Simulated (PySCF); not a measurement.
Screening by computed properties: pick the candidate that meets the target.

All species are isolated and taken at one optimised geometry, non-relativistic unless stated; the electronic structure was computed with PySCF and density fitting.

Dipoles, sizes and rotational constants follow the conformer. The torsions of the flexible species, by atom-mapped SMILES:
- `[CH3:1][C@@H:2]1[C@@H:3]([CH3:4])[CH2:5][C@H:6]1[C:7](=[O:8])[F:9]`: C5–C6–C7–O8 14°
- `[CH3:1][C@@:2]1([CH:3]2[CH2:4][CH2:5]2)[NH:6][C@H:7]1[CH2:8][F:9]`: C1–C2–C3–C4 86°, N6–C7–C8–F9 -104°
- `[CH3:1][O:2]/[CH:3]=[CH:4]\[C+:5]([CH3:6])[CH3:7]`: C1–O2–C3–C4 180°, C3–C4–C5–C6 0°

(1) Wanted: HOMO energy between -10 eV and -8 eV (PBE0/pcSseg-1) and smallest rotational constant below 0.97 GHz (GFN2-xTB), at GFN2-xTB geometries. Which candidate meets both?
A. `CO/C=C\[C+](C)C`
B. `C[C@@H]1[C@@H](C)C[C@H]1C(=O)F`
C. `C[C@@]1(C2CC2)N[C@H]1CF`
D. `Fc1ccccc1Cl`

Answers

(1) B. Computed values:
```
                       species  HOMO energy  smallest rotational constant
               CO/C=C\[C+](C)C    -12.72 eV                     1.187 GHz
C[C@@H]1[C@@H](C)C[C@H]1C(=O)F     -8.63 eV                     0.933 GHz
                   Fc1ccccc1Cl     -7.36 eV                     1.016 GHz
       C[C@@]1(C2CC2)N[C@H]1CF     -6.98 eV                     0.818 GHz
```

Time and hardware: 4 timed runs behind this (PBE0/pcSseg-1 NMR shielding; inputs of 12 to 21 atoms) took 21 s to 1.9 min of wall time each, on one thread of Intel Xeon at 2.5 GHz (where recorded). Some hosts were shared, so the times are rough.
